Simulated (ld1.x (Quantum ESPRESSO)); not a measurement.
## Pm PAW: all-electron and pseudo phase curves

Pm (Z = 61), PAW, made with ld1.x (Quantum ESPRESSO) 7.5 (revPBE, scalar-relativistic). Core [Kr] 4d10 4f4, reference 5s2 5p6 5d2 6s1 6p0. Waves: 5s (bound): rcut 1.80, rcutus 2.15 bohr; 6s (bound): rcut 1.80, rcutus 2.15 bohr; 5p (bound): rcut 3.10, rcutus 3.40 bohr; 6p (bound, empty): rcut 3.10, rcutus 3.40 bohr; 5d (bound): rcut 2.10, rcutus 2.75 bohr; 5d channel at 2.7 Ry: rcut 2.10, rcutus 2.75 bohr. Local part: all-electron potential smoothed inside 3.40 bohr (lloc = -1). Core correction: a·sin(br)/r model core, default radius (ld1.x builds one for every PAW set, though the input has nlcc=.false.). Augmentation charge: BESSEL, radius 1.25 bohr.

The phase is arctan(r·u′/u) with u = r·R(r), unwrapped; energies in Ry, scanned from -5 to 5 Ry. A pole is an energy at which the radial function vanishes at the test radius. The pseudo phase is shifted by a multiple of π to meet the all-electron one at the reference energy, and phase errors are pseudo minus all-electron; the curves can meet again beyond the range given. Levels narrower than the energy grid can be missing from the lists of poles. n/a: not evaluated, since a narrow level or a reset projector energy made the automatic matching unsafe.

For each channel, where are the poles, and over which energies does the pseudopotential scatter like the atom?

```json
{"channel": "s", "radius (bohr)": "3.70", "reference energy (Ry)": "-0.25", "poles, all-electron": "0.98", "poles, pseudo": "0.98", "unbroken range about the reference energy with phases within 0.05 rad": "n/a", "phase error 1 Ry above the reference energy (rad)": "n/a"}
{"channel": "p", "radius (bohr)": "3.70", "reference energy (Ry)": "-0.08", "poles, all-electron": "-1.72, 1.83", "poles, pseudo": "-1.72, 1.50", "unbroken range about the reference energy with phases within 0.05 rad": "below 1.4", "phase error 1 Ry above the reference energy (rad)": "-0.038"}
{"channel": "d", "radius (bohr)": "3.70", "reference energy (Ry)": "-0.14", "poles, all-electron": "0.19, 3.41", "poles, pseudo": "0.19, 3.41", "unbroken range about the reference energy with phases within 0.05 rad": "the whole range", "phase error 1 Ry above the reference energy (rad)": "-0.000"}
```

Phases in the s channel:

```csv
E (Ry),all-electron,pseudo
-5.00,1.442,1.442
-4.48,1.433,1.433
-3.96,1.422,1.422
-3.44,1.403,1.403
-2.92,-1.739,-1.739
-2.40,-1.767,-1.767
-1.88,-1.804,-1.804
-1.36,-1.867,-1.867
-0.84,-2.022,-2.022
-0.32,-2.835,-2.834
0.20,-4.389,-4.389
0.72,-4.653,-4.653
1.24,-4.758,-4.759
1.76,-4.843,-4.846
2.28,-4.967,-4.978
2.80,-5.360,-5.453
3.32,-7.117,-7.264
3.84,-7.610,-7.650
4.36,-7.735,-7.758
4.88,-7.795,-7.815
```

The run behind this needed 1.4 s of wall time on one thread (processor not recorded).
